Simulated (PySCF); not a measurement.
A PySCF script (with the pyscf-properties extension) for the NMR shieldings of SMILES C/N=[CH]\[GeH2][GeH2][SiH3], C2H11Ge2NSi, on a GFN2-xTB geometry:

```python
import basis_set_exchange as bse
import numpy as np
from pyscf import gto, dft
from pyscf.prop import nmr

atoms = """
C    -1.954658   -1.111831    0.517006
N    -2.652861    0.125128    0.536877
C    -2.156727    1.163366    0.046099
Ge   -0.384617    1.440588   -0.833066
Ge    1.598565    0.797641    0.369224
Si    2.527487   -1.308140   -0.104829
H    -2.586550   -1.855936    0.030505
H    -1.794582   -1.433239    1.547593
H    -0.983684   -1.054764   -0.006341
H    -2.773881    2.055163    0.124860
H    -0.408408    2.902994   -1.227092
H    -0.421645    0.749478   -2.186689
H     2.602283    1.931252    0.273114
H     1.231985    0.911199    1.839411
H     2.029250   -1.786644   -1.397297
H     3.986310   -1.237748   -0.160907
H     2.134736   -2.276475    0.920546
"""
names = dict.fromkeys(["C", "N", "Ge", "Si", "H"], "pcSseg-1")
basis = {el: gto.basis.parse(bse.get_basis(n, elements=[el], fmt="nwchem")) for el, n in names.items()}
mol = gto.M(atom=atoms, basis=basis, charge=0, verbose=0)
mf = dft.RKS(mol, xc="PBE0")
mf.grids.level = 2
mf.grids.alignment = dft.numint.BLKSIZE   # the property module wants whole blocks of grid points
mf.conv_tol = 1e-9
mf.kernel()

calc = nmr.RKS(mf)   # GIAO
C = mf.mo_coeff
Co = C[:, mf.mo_occ > 0]
resp = mf.gen_response(singlet=True, hermi=2)
def vind(x):   # induced exchange potential for any number of trial vectors
    d = np.einsum("pi,xij,qj->xpq", C, 2 * x.reshape(-1, C.shape[1], Co.shape[1]), Co, optimize=True)
    return np.einsum("xpq,pi,qj->xij", resp(d - d.transpose(0, 2, 1)), C, Co, optimize=True).ravel()
mo1, _ = nmr.rhf.solve_mo1(calc, with_cphf=vind)
sigma = calc.kernel(mo1)
for i, s in enumerate(sigma):   # ppm
    print("%2d %-2s %9.2f" % (i, mol.atom_pure_symbol(i), np.trace(s) / 3))
```

Problem. What are the results?

Solution. 
```
 0 C     131.80
 1 N    -181.99
 2 C      16.57
 3 Ge   1633.07
 4 Ge   1729.62
 5 Si    457.55
 6 H      27.43
 7 H      27.61
 8 H      28.99
 9 H      23.11
10 H      27.81
11 H      27.55
12 H      28.21
13 H      28.39
14 H      28.03
15 H      27.95
16 H      27.93
```

These numbers come from an equivalent density-fitted implementation of the same equations, which agrees with the script to about 0.01 ppm for H and up to a few tenths of a ppm for heavy atoms, so last digits may differ.

Relativistic effects, spin–orbit coupling among them, are left out; they matter for Ge and for the light atoms bonded to it.

Size and cost of the density-fitted run: 212 basis functions, 86 s wall time on 1 thread of an Arm Neoverse N1, shared host; peak memory 1.1 GiB.
